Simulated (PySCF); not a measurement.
**One change at a time: excitation energies**

Method used: PySCF 2.14.0, density-fitted response routines, TDDFT B3LYP/def2-SVPD, vertical, gas phase, core orbitals frozen in the response. Geometries: GFN2-xTB; one conformer of each isolated species. Triplets are in the Tamm–Dancoff approximation. 'Strongest' means the level of largest summed f among the lowest 8 singlets; it needn't be the same kind of state in each.

Parent: `FC(F)(F)c1csnn1`, with lowest singlet excitation energy 4.04 eV, energy of the strongest computed level 6.04 eV, mean static polarisability 66.9 au, oscillator strength of the strongest level 0.08, LUMO energy -2.48 eV. Its spectrum: 307 nm (f 0.001); 227 nm (f 0.004); 217 nm (f 0.003); 205 nm (f 0.082); 192 nm (f 0.001).

Shifts from the parent:

| change | SMILES | Δ S1 (eV) | Δ strongest (eV) | Δ α (au) | Δ f (strongest) | Δ LUMO (eV) |
| --- | --- | --- | --- | --- | --- | --- |
| CF3 replaced by Cl | Clc1csnn1 | +0.03 | -0.38 | +0.4 | -0.04 | +0.26 |
| CF3 replaced by OCH3 | COc1csnn1 | +0.07 | +0.46 | +4.0 | -0.02 | +0.67 |
| H replaced by ethynyl | C#Cc1snnc1C(F)(F)F | -0.53 | -1.44 | +26.0 | +0.07 | -0.58 |

(1) Predict the same shifts for this change: H replaced by CH3 (`Cc1snnc1C(F)(F)F`).

Answers

(1) Δ lowest singlet excitation energy -0.07 eV, Δ energy of the strongest computed level -0.37 eV, Δ mean static polarisability +12.3 au, Δ oscillator strength of the strongest level +0.02, Δ LUMO energy +0.19 eV. Spectrum: 312 nm (f 0.001); 233 nm (f 0.001); 219 nm (f 0.099); 217 nm (f 0.003); 203 nm (f 0.001). S1 falls most with H replaced by ethynyl (-0.53 eV), and it rises most with CF3 replaced by OCH3 (+0.07 eV). S1 is simply the lowest singlet of each species and needn't be the same kind of state throughout. Over these 4 changes the shifts of S1 and of the HOMO–LUMO gap correlate with r = 0.86.

Lowest levels of each derivative:
- `Cc1snnc1C(F)(F)F`: 3.97 eV (f 0.001); 5.31 eV (f 0.001); 5.67 eV (f 0.099)
- `Clc1csnn1`: 4.06 eV (f 0.001); 4.99 eV (f 0.027); 5.66 eV (f 0.046)
- `COc1csnn1`: 4.11 eV (f 0.001); 4.67 eV (f 0.042); 5.36 eV (f 0.002)
- `C#Cc1snnc1C(F)(F)F`: 3.51 eV (f 0.001); 4.60 eV (f 0.149); 4.86 eV (f 0.000)

Cost: 5 timed runs behind this (TDDFT B3LYP/def2-SVPD; inputs of 7 to 13 atoms) needed 15 s to 3.2 min of wall time each (median 96 s), on one thread of Arm Neoverse V1 (where recorded). Some hosts were shared with other jobs.
